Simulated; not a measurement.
PBE against PBE0 for W(O)F3, multiplicity 2. Each level is taken at its own relaxed geometries (where no basis is named, def2-TZVP with def2 ECPs; DFT functionals carry a dispersion term only where D3 is named).

The structure compared is the lowest at PBE0 among those that both levels reach and that pass the checks made (modes over 15 cm⁻¹, clear bonding, no singlet with degenerate open orbitals and, where defined, T1 under 0.022 for singlets or 0.03 for open shells and <S²> within 0.1 of the pure value). Its geometry at PBE0:

```xyz
5

W     -0.0652    -0.0432     0.0291
O     -1.3496    -1.0671    -0.3588
F      1.0861    -1.1531     0.9495
F      1.2407     0.7225    -1.0712
F     -0.9119     1.5409     0.4513
```
Charge 0, spin multiplicity 2.

```tsv
quantity	PBE	PBE0	PBE − PBE0
mean F–W bond (Å)	1.871	1.854	+0.017
mean O–W bond (Å)	1.709	1.688	+0.021
highest mode (cm⁻¹)	1002	1061	-59
harmonic zero-point energy (kcal/mol)	5.58	5.80	-0.22
```

The ab initio and DFT runs are unrestricted. Only some starts were tried; other isomers or loose complexes may lie lower. Modes are matched by rank, not by symmetry. 

PBE0 is itself an approximate functional, so these are differences between two approximations. Differences are taken before rounding.
Like structures have the same bonds, angles within 12° and torsions within 30°; open shells and d-metal species must also agree within 0.045 Å and 12 % in the top mode, and such a diatomic may not be both longer by over 0.015 Å and stiffer by over 3 % at one level, to screen out the grossest mismatches of electronic state.
Spin–orbit coupling is left out, which matters for heavy atoms. The multiplicity was held at 2; other spin states were not compared, and one may lie lower.
Bonds are judged by distance (1.2 times the sum of covalent radii, 1.32 for bridging hydrogen, 1.5 where pieces are held stiffly; atoms across a flat four-ring of two O, N, S or halogen bridges, and doubly bridged s-block atoms, are not joined).
